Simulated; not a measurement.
Question: Spin polarisation of the 5s1 shell in the strontium ion Sr+. Start: [Kr] 5s(up 0.5, down 0.5); electrons of 5s are moved from spin down to spin up, other shells keep equal spins. Calculated with a radial shooting solver on a logarithmic mesh with Libxc functionals: non-relativistic Kohn-Sham, TPSS, spin-polarised, spherical densities, point nucleus; meta-GGA in the generalised Kohn-Sham scheme. Estimate the energy gained and the exchange splitting at a moment of 0.75 Bohr magnetons.

Answer: At moment 0.75 the spin-polarisation energy is -0.126 eV and the 5s exchange splitting 0.542 eV, that is 0.723 eV per Bohr magneton; E = -I m^2/4 would give I = 0.894 eV.

Time and hardware: of two timed runs behind this, the shorter took 0.13 s of wall time and the longer 0.14 s, on one thread (processor not recorded).
